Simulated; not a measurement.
Results of a calculation; reference values are marked as such.
Problem. These are the eigenvalues of the occupied orbitals of an atom or ion with whole-number occupations (eV). Level of theory: Dirac Kohn-Sham, relativistic LDA (MacDonald-Vosko exchange, VWN5 correlation), spin-unpolarised, spherical densities, finite nucleus; Fermi nuclear charge, rms radius of each element as measured or else 0.836 A^(1/3) + 0.57 fm (a radial shooting solver on a logarithmic mesh with Libxc functionals).

orbital  eigenvalue
1s1/2     -147209.4
2s1/2     -37181.01
2p1/2     -36817.75

Which element is it, and in what charge state? The configuration may be excited. Open shells, if any, fill j = l - 1/2 first.

Solution. Z = 98, californium, charge +93: Cf93+ in [He] 2s2 2p1. The list shows which subshells hold electrons but not how many an open one holds; the 1s level, -5409.8 hartree, gives Z - s = 104.0 by -(Z - s)^2/2, which with screening and relativity narrows Z to a few neighbours, and the depths of the outer levels then fix element, charge and occupations together.

The calculation behind this took 0.04 s of wall time on one thread (processor not recorded).
